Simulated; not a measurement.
Reaction (ligand exchange at a B–S bond): `BSC(O)OC` + `O[SiH2]F` → `BO[SiH2]F` + `COC(O)S`

Program: an electronic-structure code. Geometries: PBE0-D4/def2-TZVP. ΔE: electronic, gas phase. CCSD(T)/CBS is the MP2 limit (def2-TZVPP, def2-QZVPP) plus CCSD(T) − MP2 in def2-TZVPP, frozen cores. DFT in def2-TZVPP. B3LYP here is the variant with VWN-RPA as its local correlation; programs differ in this. Each species was taken in one conformer, which may not be the lowest.

Q: Is it downhill or uphill in electronic energy at CCSD(T)/CBS, and by how much? (Best estimate.)

A: The calculation gave: Downhill: ΔE = -0.23 eV.

Q: What do these levels give: ωB97X-V, B3LYP, SCS-MP2/def2-TZVPP, HF/def2-QZVPP, MP2/def2-QZVPP, MP2/CBS(def2)? (Estimate.)

A: Computed: ωB97X-V -0.26, B3LYP -0.28, SCS-MP2/def2-TZVPP -0.29, HF/def2-QZVPP -0.53, MP2/def2-QZVPP -0.21, MP2/CBS(def2) -0.20 eV.

Largest T1 diagnostic among the species: 0.014.

From PBE to PBE0 (25 % exact exchange), in def2-TZVPP and without D4, ΔE moves by −0.07 eV. The D4 term adds +0.04 eV with B3LYP and +0.02 eV with PBE0; it sums over pairs of atoms, weighted by their polarisabilities, and B3LYP, whose exchange is more repulsive, gets the larger term.

Wall times of runs on species here: PBE0-D4/def2-TZVP vibrational analysis (2 runs), 38 to 83 s each. They ran on 2 threads of Arm Neoverse V1 (where recorded). Some shared hosts; development build.
